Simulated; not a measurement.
Reaction (ligand exchange at the Si–C bond): `C[Si](C)(F)F` + HCl → `C[Si](F)(F)Cl` + CH₄

Computed with an electronic-structure code on PBE0-D4/def2-TZVP structures; ΔE is electronic, products minus reactants. CBS: MP2 limit from def2 TZ/QZ plus the TZ coupled-cluster correction, frozen cores. This one scheme is used for every species. Functionals use def2-TZVPP. B3LYP here is the variant with VWN-RPA as its local correlation; programs differ in this.

`C[Si](C)(F)F`:

```xyz
11

C     1.160    0.412    1.017
Si   -0.524    0.005    0.384
C    -0.627   -0.417   -1.408
F    -1.108   -1.215    1.231
F    -1.492    1.240    0.675
H     1.575    1.276    0.492
H     1.842   -0.430    0.879
H     1.122    0.648    2.083
H    -0.279    0.415   -2.025
H    -1.658   -0.643   -1.691
H    -0.012   -1.291   -1.638
```

HCl:

Z-matrix (Å, degrees):
```
Cl
H 1 1.279
```

`C[Si](F)(F)Cl`:

Z-matrix (Å, degrees):
```
C
Si 1 1.832
H 1 1.091 2 110.4
H 1 1.092 2 110.1 3 120.0
H 1 1.092 2 110.4 3 -120.0
F 2 1.582 1 111.0 3 -179.3
F 2 1.582 1 111.0 3 -61.0
Cl 2 2.029 1 112.6 3 59.9
```

CH₄:

```xyz
5

C     0.000    0.000    0.000
H     0.523    0.903   -0.313
H    -1.073    0.191    0.022
H     0.338   -0.289    0.995
H     0.212   -0.804   -0.704
```

```json
{"level": "revPBE-D4", "ΔE (kJ/mol)": "-99.6", "difference from CCSD(T)/CBS": "1.1"}
{"level": "B3LYP-D4", "ΔE (kJ/mol)": "-102.4", "difference from CCSD(T)/CBS": "-1.7"}
{"level": "BHLYP-D4", "ΔE (kJ/mol)": "-105.2", "difference from CCSD(T)/CBS": "-4.5"}
{"level": "ωB97X-V", "ΔE (kJ/mol)": "-101.1", "difference from CCSD(T)/CBS": "-0.4"}
{"level": "B2PLYP", "ΔE (kJ/mol)": "-103.5", "difference from CCSD(T)/CBS": "-2.8"}
{"level": "PBE-QIDH", "ΔE (kJ/mol)": "-102.8", "difference from CCSD(T)/CBS": "-2.1"}
{"level": "revPBE", "ΔE (kJ/mol)": "-100.7", "difference from CCSD(T)/CBS": "0.0"}
{"level": "PBE0", "ΔE (kJ/mol)": "-100.8", "difference from CCSD(T)/CBS": "-0.1"}
{"level": "B3LYP", "ΔE (kJ/mol)": "-102.4", "difference from CCSD(T)/CBS": "-1.7"}
{"level": "r2SCANh", "ΔE (kJ/mol)": "-105.3", "difference from CCSD(T)/CBS": "-4.6"}
{"level": "BHLYP", "ΔE (kJ/mol)": "-104.4", "difference from CCSD(T)/CBS": "-3.7"}
{"level": "CCSD(T)/def2-SVP", "ΔE (kJ/mol)": "-97.2", "difference from CCSD(T)/CBS": "3.5"}
{"level": "CCSD/def2-TZVPP", "ΔE (kJ/mol)": "-98.1", "difference from CCSD(T)/CBS": "2.6"}
{"level": "HF/def2-QZVPP", "ΔE (kJ/mol)": "-108.6", "difference from CCSD(T)/CBS": "-7.9"}
{"level": "SCS-MP2/def2-QZVPP", "ΔE (kJ/mol)": "-104.3", "difference from CCSD(T)/CBS": "-3.6"}
{"level": "CCSD/CBS(def2)", "ΔE (kJ/mol)": "-100.5", "difference from CCSD(T)/CBS": "0.2"}
{"level": "CCSD(T)/CBS", "ΔE (kJ/mol)": "-100.7", "difference from CCSD(T)/CBS": "0"}
```

Largest T1 diagnostic among the species: 0.011.

In def2-TZVPP, CCSD(T) changes the Hartree–Fock value by +9.9 kJ/mol (the triples alone add −0.2 kJ/mol) and MP2 changes it by +4.6 kJ/mol. At CCSD(T), def2-SVP lies +3.5 kJ/mol from the extrapolated value and def2-TZVPP +2.4 kJ/mol.

CCSD(T)/CBS has its own doubt, a few kJ/mol and more with outer-core shells, so smaller differences from it don't rank the levels.

Wall-clock times of runs on species here (2 to 11 atoms): revPBE-D4/def2-TZVPP single point (4 runs), 0.2 to 1.9 s each on 2 to 4 threads; PBE0-D4/def2-TZVPP single point (4 runs), 0.2 to 2.6 s each on 2 to 4 threads; CCSD(T)/def2-SVP single point (4 runs), 0.1 to 4.8 s each on 2 to 4 threads; CCSD(T)/def2-QZVPP single point (2 runs), 0.95 to 4.8 s each on 2 threads; MP2/def2-QZVPP single point (2 runs), 9 to 18 s each on 4 threads; PBE0-D4/def2-TZVP vibrational analysis (4 runs), 1.5 s to 2 min each on 2 to 4 threads. They ran on Arm Neoverse V2 or Intel Xeon Platinum 8488C (where recorded). Some hosts were shared with other jobs. The program was a development build.
